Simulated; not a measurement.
Geometry optimisation of CH₂₆Sn₁₅⁺, a nanocrystal cut from the lattice of tin (1 of the caps CH3).

```yaml
crystal:
  periodic: [false, false, false]
  atoms:
    - {symbol: Sn, position_ang: [-4.819179, 1.979264, 0.013772]}
    - {symbol: Sn, position_ang: [1.765168, -4.572114, -0.012063]}
    - {symbol: Sn, position_ang: [-1.494405, -1.302616, 0.000411]}
    - {symbol: Sn, position_ang: [-1.533026, 1.990585, 3.222802]}
    - {symbol: Sn, position_ang: [1.766506, -1.294260, 3.224794]}
    - {symbol: Sn, position_ang: [1.762304, 1.997121, 0.022565]}
    - {symbol: Sn, position_ang: [-1.541890, 5.273762, 0.012567]}
    - {symbol: Sn, position_ang: [5.060178, -1.296321, 0.039742]}
    - {symbol: Sn, position_ang: [-3.292982, 0.210086, -1.553963]}
    - {symbol: Sn, position_ang: [-3.171800, 3.618717, 1.604159]}
    - {symbol: Sn, position_ang: [0.023960, -3.045601, -1.612897]}
    - {symbol: Sn, position_ang: [3.390585, -2.936726, 1.605833]}
    - {symbol: Sn, position_ang: [0.241308, 3.766054, -1.557424]}
    - {symbol: Sn, position_ang: [3.575373, 0.503514, -1.533819]}
    - {symbol: Sn, position_ang: [0.119689, 0.350048, 1.621859]}
    - {symbol: C, position_ang: [-1.296785, -4.307941, -2.814239]}
    - {symbol: H, position_ang: [-5.856444, 2.951487, -0.986596]}
    - {symbol: H, position_ang: [-5.847829, 1.042455, 1.053894]}
    - {symbol: H, position_ang: [2.759387, -5.616558, -0.985328]}
    - {symbol: H, position_ang: [0.821391, -5.605107, 1.019316]}
    - {symbol: H, position_ang: [-2.459225, -2.265631, 1.089306]}
    - {symbol: H, position_ang: [-2.514898, 0.994178, 4.255868]}
    - {symbol: H, position_ang: [-0.547106, 2.977735, 4.260940]}
    - {symbol: H, position_ang: [0.773809, -2.269738, 4.267535]}
    - {symbol: H, position_ang: [2.756620, -0.301287, 4.253319]}
    - {symbol: H, position_ang: [2.703514, 2.970303, 1.121781]}
    - {symbol: H, position_ang: [-2.520523, 6.302824, -0.989853]}
    - {symbol: H, position_ang: [-0.613528, 6.310703, 1.051946]}
    - {symbol: H, position_ang: [6.097178, -2.265277, -0.964163]}
    - {symbol: H, position_ang: [6.091097, -0.375026, 1.091572]}
    - {symbol: H, position_ang: [-4.343995, -0.859128, -2.437979]}
    - {symbol: H, position_ang: [-2.396692, 1.114134, -2.734028]}
    - {symbol: H, position_ang: [-4.179663, 4.622734, 2.613894]}
    - {symbol: H, position_ang: [-1.975758, -3.663304, -3.405541]}
    - {symbol: H, position_ang: [-0.688323, -4.930854, -3.498757]}
    - {symbol: H, position_ang: [-1.893633, -4.962309, -2.151033]}
    - {symbol: H, position_ang: [0.973898, -2.071754, -2.697765]}
    - {symbol: H, position_ang: [4.391004, -3.944726, 2.619145]}
    - {symbol: H, position_ang: [-0.649773, 2.850616, -2.731488]}
    - {symbol: H, position_ang: [1.301740, 4.824600, -2.439497]}
    - {symbol: H, position_ang: [2.690032, -0.371163, -2.742490]}
    - {symbol: H, position_ang: [4.647117, 1.587223, -2.371101]}
basis:
  gaussian: {orbitals: def2-SVP, fitting: {mean_field: def2-universal-jkfit}}
total_charge: 1
magnetization: {spin_polarized: true, initial_magnetization: 1}
hamiltonian: {xc: pbe, dispersion: d4}
scf: {lower_state_search: "off"}
output: {orbitals: {seedname: orbitals}}
relax: {f_tol: 0.03, max_steps: 70}
```

```sh
$ dft run in.yaml --threads 2 --pin off --events-out ev --progress --plain --max-ram 20480MiB --backend cuda --devices 0, --max-vram 18GiB
```

Output, abridged:

```
Functional definition: PBE
mean field -88925.72041576 eV, -3267.9599492610 hartree, gradient 1.4e-6 eV, S^2 0.750997; 0 other end points of the search recorded, 0 dependent functions left out
relax step   1: F+E_penalty+E_count = -88928.07790120 eV  Δ(F+E_penalty+E_count) = +0.000e0 eV  max|allowed force component| = 5.583e-1 eV/Å  Δτ_max = 0.0000 Å  (29 SCF iters, accepted)
mean field -88925.48263708 eV, -3267.9512110555 hartree, gradient 2.5e-6 eV, S^2 0.751261; 0 other end points of the search recorded, 0 dependent functions left out
relax step   2: F+E_penalty+E_count = -88927.79891785 eV  Δ(F+E_penalty+E_count) = +2.790e-1 eV  max|allowed force component| = 1.036e0 eV/Å  Δτ_max = 0.1940 Å  (30 SCF iters, rejected (line search))
mean field -88925.88097369 eV, -3267.9658496562 hartree, gradient 2.2e-6 eV, S^2 0.751084; 0 other end points of the search recorded, 0 dependent functions left out
relax step   3: F+E_penalty+E_count = -88928.22803772 eV  Δ(F+E_penalty+E_count) = -1.501e-1 eV  max|allowed force component| = 1.111e-1 eV/Å  Δτ_max = 0.0958 Å  (29 SCF iters, accepted)
mean field -88925.90854034 eV, -3267.9668627118 hartree, gradient 2.7e-6 eV, S^2 0.751188; 0 other end points of the search recorded, 0 dependent functions left out
relax step   4: F+E_penalty+E_count = -88928.26125655 eV  Δ(F+E_penalty+E_count) = -3.322e-2 eV  max|allowed force component| = 5.749e-2 eV/Å  Δτ_max = 0.0955 Å  (25 SCF iters, accepted)
mean field -88925.92127298 eV, -3267.9673306278 hartree, gradient 6.3e-6 eV, S^2 0.751329; 0 other end points of the search recorded, 0 dependent functions left out
relax step   5: F+E_penalty+E_count = -88928.28077854 eV  Δ(F+E_penalty+E_count) = -1.952e-2 eV  max|allowed force component| = 5.760e-2 eV/Å  Δτ_max = 0.1000 Å  (22 SCF iters, accepted)
mean field -88925.94501252 eV, -3267.9682030396 hartree, gradient 2.7e-6 eV, S^2 0.751448; 0 other end points of the search recorded, 0 dependent functions left out
relax step   6: F+E_penalty+E_count = -88928.30291824 eV  Δ(F+E_penalty+E_count) = -2.214e-2 eV  max|allowed force component| = 5.614e-2 eV/Å  Δτ_max = 0.1295 Å  (26 SCF iters, accepted)
mean field -88925.95655046 eV, -3267.9686270513 hartree, gradient 1.3e-6 eV, S^2 0.751640; 0 other end points of the search recorded, 0 dependent functions left out
relax step   7: F+E_penalty+E_count = -88928.31775988 eV  Δ(F+E_penalty+E_count) = -1.484e-2 eV  max|allowed force component| = 7.411e-2 eV/Å  Δτ_max = 0.1561 Å  (26 SCF iters, accepted)
mean field -88925.96864220 eV, -3267.9690714143 hartree, gradient 2.4e-6 eV, S^2 0.751654; 0 other end points of the search recorded, 0 dependent functions left out
relax step   8: F+E_penalty+E_count = -88928.32722013 eV  Δ(F+E_penalty+E_count) = -9.460e-3 eV  max|allowed force component| = 5.453e-2 eV/Å  Δτ_max = 0.0700 Å  (20 SCF iters, accepted)
mean field -88925.97509340 eV, -3267.9693084917 hartree, gradient 2.5e-6 eV, S^2 0.751668; 0 other end points of the search recorded, 0 dependent functions left out
relax step   9: F+E_penalty+E_count = -88928.33352004 eV  Δ(F+E_penalty+E_count) = -6.300e-3 eV  max|allowed force component| = 7.992e-2 eV/Å  Δτ_max = 0.1277 Å  (20 SCF iters, accepted)
mean field -88925.97813308 eV, -3267.9694201978 hartree, gradient 2.5e-6 eV, S^2 0.751704; 0 other end points of the search recorded, 0 dependent functions left out
relax step  10: F+E_penalty+E_count = -88928.33784655 eV  Δ(F+E_penalty+E_count) = -4.327e-3 eV  max|allowed force component| = 5.512e-2 eV/Å  Δτ_max = 0.0556 Å  (21 SCF iters, accepted)
mean field -88925.97951970 eV, -3267.9694711550 hartree, gradient 1.3e-6 eV, S^2 0.751728; 0 other end points of the search recorded, 0 dependent functions left out
relax step  11: F+E_penalty+E_count = -88928.34139776 eV  Δ(F+E_penalty+E_count) = -3.551e-3 eV  max|allowed force component| = 1.922e-2 eV/Å  Δτ_max = 0.0291 Å  (21 SCF iters, accepted)
mean field -88925.98058243 eV, -3267.9695102099 hartree, gradient 2.6e-6 eV, S^2 0.751726; 0 other end points of the search recorded, 0 dependent functions left out
relax step  12: F+E_penalty+E_count = -88928.34325831 eV  Δ(F+E_penalty+E_count) = -1.861e-3 eV  max|allowed force component| = 1.856e-2 eV/Å  Δτ_max = 0.0385 Å  (16 SCF iters, accepted)
mean field -88925.98020751 eV, -3267.9694964316 hartree, gradient 1.6e-6 eV, S^2 0.751734; 0 other end points of the search recorded, 0 dependent functions left out
relax step  13: F+E_penalty+E_count = -88928.34460744 eV  Δ(F+E_penalty+E_count) = -1.349e-3 eV  max|allowed force component| = 3.275e-2 eV/Å  Δτ_max = 0.0592 Å  (21 SCF iters, accepted)
mean field -88925.98014299 eV, -3267.9694940606 hartree, gradient 2.5e-6 eV, S^2 0.751742; 0 other end points of the search recorded, 0 dependent functions left out
relax step  14: F+E_penalty+E_count = -88928.34557866 eV  Δ(F+E_penalty+E_count) = -9.712e-4 eV  max|allowed force component| = 3.603e-2 eV/Å  Δτ_max = 0.0448 Å  (20 SCF iters, accepted)
mean field -88925.97926647 eV, -3267.9694618491 hartree, gradient 2.7e-6 eV, S^2 0.751759; 0 other end points of the search recorded, 0 dependent functions left out
relax step  15: F+E_penalty+E_count = -88928.34676234 eV  Δ(F+E_penalty+E_count) = -1.184e-3 eV  max|allowed force component| = 4.504e-2 eV/Å  Δτ_max = 0.0530 Å  (20 SCF iters, accepted)
mean field -88925.97897501 eV, -3267.9694511381 hartree, gradient 2.0e-6 eV, S^2 0.751768; 0 other end points of the search recorded, 0 dependent functions left out
relax step  16: F+E_penalty+E_count = -88928.34754700 eV  Δ(F+E_penalty+E_count) = -7.847e-4 eV  max|allowed force component| = 2.358e-2 eV/Å  Δτ_max = 0.0483 Å  (20 SCF iters, accepted)
mean field -88925.97574000 eV, -3267.9693322538 hartree, gradient 2.9e-6 eV, S^2 0.751785; 0 other end points of the search recorded, 0 dependent functions left out
relax step  17: F+E_penalty+E_count = -88928.34596006 eV  Δ(F+E_penalty+E_count) = +1.587e-3 eV  max|allowed force component| = 3.855e-2 eV/Å  Δτ_max = 0.0519 Å  (20 SCF iters, rejected (line search))
mean field -88925.97749434 eV, -3267.9693967247 hartree, gradient 4.5e-6 eV, S^2 0.751775; 0 other end points of the search recorded, 0 dependent functions left out
relax step  18: F+E_penalty+E_count = -88928.34732788 eV  Δ(F+E_penalty+E_count) = +2.191e-4 eV  max|allowed force component| = 1.884e-2 eV/Å  Δτ_max = 0.0253 Å  (17 SCF iters, accepted)
Total energy: -88928.34744895 eV, -3268.0564909501 hartree
Atom 0 at    -4.787408     1.898375     0.185199 Å, force     0.006601     0.009934    -0.005824 eV/Å
Atom 1 at     1.611414    -4.512853     0.128675 Å, force    -0.002818     0.010827     0.010646 eV/Å
Atom 2 at    -1.631481    -1.386699    -0.299125 Å, force     0.011199     0.002168    -0.005507 eV/Å
Atom 3 at    -1.277142     1.715862     3.172785 Å, force    -0.002612     0.005021    -0.000124 eV/Å
Atom 4 at     1.499972    -1.000938     3.162417 Å, force     0.005703    -0.004845    -0.007911 eV/Å
Atom 5 at     1.869975     2.117464    -0.269951 Å, force     0.017320    -0.010939     0.001753 eV/Å
Atom 6 at    -1.376811     5.275807     0.182443 Å, force    -0.016298    -0.006672    -0.003047 eV/Å
Atom 7 at     5.027814    -1.146374     0.179144 Å, force     0.006027     0.015700     0.015666 eV/Å
Atom 8 at    -3.445770     0.277003    -1.681420 Å, force    -0.017874    -0.012279     0.001197 eV/Å
Atom 9 at    -2.969133     3.473698     1.658086 Å, force    -0.002741    -0.000336     0.010938 eV/Å
Atom 10 at    -0.000412    -3.179746    -1.757978 Å, force     0.003325    -0.009806     0.016477 eV/Å
Atom 11 at     3.205543    -2.734902     1.632398 Å, force    -0.010870    -0.004035    -0.002763 eV/Å
Atom 12 at     0.225030     3.916902    -1.688013 Å, force     0.010697     0.018843    -0.001892 eV/Å
Atom 13 at     3.694838     0.490031    -1.678423 Å, force    -0.011035    -0.018375    -0.015991 eV/Å
Atom 14 at     0.108723     0.363699     1.052700 Å, force     0.008844    -0.007368     0.003408 eV/Å
Atom 15 at    -1.217591    -4.535667    -2.951161 Å, force     0.002827     0.007239    -0.016910 eV/Å
Atom 16 at    -5.868514     2.984294    -0.620158 Å, force    -0.002498     0.005927    -0.004702 eV/Å
Atom 17 at    -5.678036     0.916964     1.295892 Å, force     0.004992    -0.008690     0.000827 eV/Å
Atom 18 at     2.704069    -5.606771    -0.653034 Å, force     0.005798    -0.004165    -0.005599 eV/Å
Atom 19 at     0.628872    -5.400699     1.242752 Å, force    -0.006582    -0.003029     0.001472 eV/Å
Atom 20 at    -2.454985    -2.197357     1.001750 Å, force    -0.004347     0.000314     0.000786 eV/Å
Atom 21 at    -2.156817     0.563255     4.122151 Å, force    -0.001756     0.000289    -0.001036 eV/Å
Atom 22 at    -0.148035     2.541760     4.195775 Å, force     0.001291     0.001475    -0.001326 eV/Å
Atom 23 at     0.371996    -1.849463     4.168390 Å, force     0.000750     0.001053    -0.000323 eV/Å
Atom 24 at     2.367769     0.144243     4.131340 Å, force     0.000157     0.001576     0.000761 eV/Å
Atom 25 at     2.685154     2.929377     1.034131 Å, force    -0.009830     0.008261     0.003020 eV/Å
Atom 26 at    -2.457601     6.364180    -0.620214 Å, force    -0.004781     0.001898    -0.001770 eV/Å
Atom 27 at    -0.386564     6.159328     1.290796 Å, force     0.009603    -0.006056    -0.001281 eV/Å
Atom 28 at     6.123237    -2.219857    -0.623760 Å, force    -0.000950    -0.001730    -0.003140 eV/Å
Atom 29 at     5.899142    -0.156999     1.298191 Å, force     0.006682    -0.001819     0.005817 eV/Å
Atom 30 at    -4.552822    -0.707571    -2.577365 Å, force     0.002575    -0.000643    -0.003486 eV/Å
Atom 31 at    -2.529996     1.244673    -2.787566 Å, force     0.000090     0.001286     0.006409 eV/Å
Atom 32 at    -3.787132     4.302807     2.956695 Å, force    -0.000195     0.000940     0.000098 eV/Å
Atom 33 at    -1.827471    -3.942548    -3.658818 Å, force    -0.002002    -0.006389     0.001465 eV/Å
Atom 34 at    -0.545506    -5.210535    -3.515151 Å, force    -0.002792     0.003228     0.002073 eV/Å
Atom 35 at    -1.876091    -5.129787    -2.290915 Å, force     0.004304     0.007492     0.004153 eV/Å
Atom 36 at     1.002785    -2.190214    -2.773793 Å, force    -0.006883    -0.003573    -0.005450 eV/Å
Atom 37 at     4.015853    -3.573424     2.930269 Å, force     0.002983     0.001070    -0.002177 eV/Å
Atom 38 at    -0.750542     2.976532    -2.765820 Å, force    -0.004475     0.002178     0.007247 eV/Å
Atom 39 at     1.205945     5.004531    -2.608575 Å, force     0.002909    -0.001851    -0.001571 eV/Å
Atom 40 at     2.767675    -0.481419    -2.770979 Å, force    -0.004530     0.001449    -0.007877 eV/Å
Atom 41 at     4.784456     1.483738    -2.582766 Å, force     0.001189     0.004430     0.005493 eV/Å
Dipole moment:    -0.102337    -0.214389    -0.182734 e Å
Checks for a lower state left out: stability, starts, cluster_reference, orbital_swaps, neighbouring_geometries, increment
```

Run time 2 min (2 threads of AMD EPYC 7R13 on a shared host and a share (18 GiB) of an NVIDIA H100 80GB HBM3), peak host memory 1.2 GiB.

In the def2 sets Sn takes a core potential; there is no spin–orbit coupling. Single mean-field runs in def2-SVP are fitted with def2-universal-jkfit.
